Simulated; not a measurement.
Computed with an electronic-structure code on PBE0-D4/def2-TZVP structures; ΔE is electronic, products minus reactants. CBS: MP2 limit from def2 TZ/QZ plus the TZ coupled-cluster correction, frozen cores. Functionals use def2-TZVPP. B3LYP here is the variant with VWN-RPA as its local correlation; programs differ in this. For Ge outer-core shells are correlated without core-valence functions, which leaves a few kJ/mol of doubt a bond. Scalar relativity is left out up to krypton. One conformer a species, not always the lowest.

Reaction (formal exchange of groups at a Ge–C bond): `[NH2][AlH][CH2][GeH3]` + `CNCC=S` → `S=C[CH2][GeH3]` + `CN[CH2][AlH][NH2]`

`[NH2][AlH][CH2][GeH3]`:

Z-matrix (Å, degrees):
```
C
Al 1 1.948
Ge 1 1.952 2 113.9
H 1 1.096 2 109.6 3 -119.7
H 1 1.094 2 110.8 3 122.6
N 2 1.768 1 118.2 3 47.2
H 2 1.585 1 124.3 3 -132.0
H 3 1.542 1 110.0 2 -60.4
H 3 1.542 1 112.2 2 179.3
H 3 1.542 1 110.4 2 58.5
H 6 1.007 2 125.2 1 -0.9
H 6 1.007 2 124.6 1 179.8
```

`CNCC=S`:

```xyz
12

C     0.019   -0.884   -1.245
N    -0.825    0.038   -0.514
C    -0.392    0.247    0.848
C     0.796    1.154    0.905
S     2.030    1.029    1.926
H    -0.382   -1.031   -2.249
H     1.022   -0.462   -1.349
H     0.123   -1.868   -0.762
H    -1.785   -0.278   -0.526
H    -1.195    0.765    1.390
H    -0.168   -0.676    1.406
H     0.757    1.964    0.171
```

`S=C[CH2][GeH3]`:

Z-matrix (Å, degrees):
```
C
C 1 1.466
Ge 1 1.989 2 108.5
H 1 1.093 2 112.0 3 -116.8
H 1 1.090 2 112.1 3 117.8
S 2 1.616 1 126.3 3 -96.7
H 2 1.094 1 114.7 3 80.8
H 3 1.537 1 108.3 2 -174.5
H 3 1.533 1 108.3 2 65.2
H 3 1.536 1 109.2 2 -55.0
```

`CN[CH2][AlH][NH2]`:

Cartesian coordinates in Å:
```
C -0.017 -0.184 -1.733
N -0.857 -0.700 -0.677
C -0.091 -1.181 0.467
Al 0.672 0.314 1.504
N -0.042 1.912 1.263
H 0.753 -0.895 -2.079
H -0.628 0.103 -2.592
H 0.501 0.717 -1.384
H -1.435 -1.444 -1.050
H -0.777 -1.697 1.154
H 0.672 -1.934 0.195
H 1.848 0.157 2.561
H -0.814 2.071 0.635
H 0.216 2.761 1.736
```

| level | ΔE (kJ/mol) | difference from CCSD(T)/CBS |
| --- | --- | --- |
| r2SCAN-D4 | 20.3 | -5.5 |
| B3LYP-D4 | 18.0 | -7.8 |
| ωB97M-V | 23.6 | -2.2 |
| HF/def2-TZVPP | 32.5 | 6.7 |
| SCS-MP2/def2-TZVPP | 26.4 | 0.6 |
| CCSD(T)/def2-TZVPP | 26.8 | 1.0 |
| HF/def2-QZVPP | 32.3 | 6.5 |
| MP2/def2-QZVPP | 24.3 | -1.5 |
| SCS-MP2/def2-QZVPP | 25.9 | 0.1 |
| MP2/CBS(def2) | 23.9 | -1.9 |
| CCSD(T)/CBS | 25.8 | 0 |

Largest T1 diagnostic among the species: 0.015.

In def2-TZVPP, CCSD(T) changes the Hartree–Fock value by −5.6 kJ/mol (the triples alone add −1.2 kJ/mol) and MP2 changes it by −7.5 kJ/mol. From PBE to PBE0 (25 % exact exchange), in def2-TZVPP and without D4, ΔE moves by +4.6 kJ/mol.

CCSD(T)/CBS has its own doubt, a few kJ/mol and more with outer-core shells, so smaller differences from it don't rank the levels.

Wall times of runs on species here (10 to 14 atoms): PBE0-D4/def2-TZVPP single point (4 runs), 2.2 to 6 s each; r2SCAN-D4/def2-TZVPP single point (4 runs), 2.9 to 8 s each; B3LYP-D4/def2-TZVPP single point (4 runs), 3.8 to 9 s each; MP2/def2-QZVPP single point (4 runs), 21 to 48 s each; PBE0-D4/def2-TZVP relaxation (4 runs), 24 s to 2 min each; CCSD(T)/def2-TZVPP single point (4 runs), 1.8 to 5 min each. They ran on 4 threads of various Arm Neoverse and Intel Xeon processors. The hosts were shared with other jobs. The program was a development build.
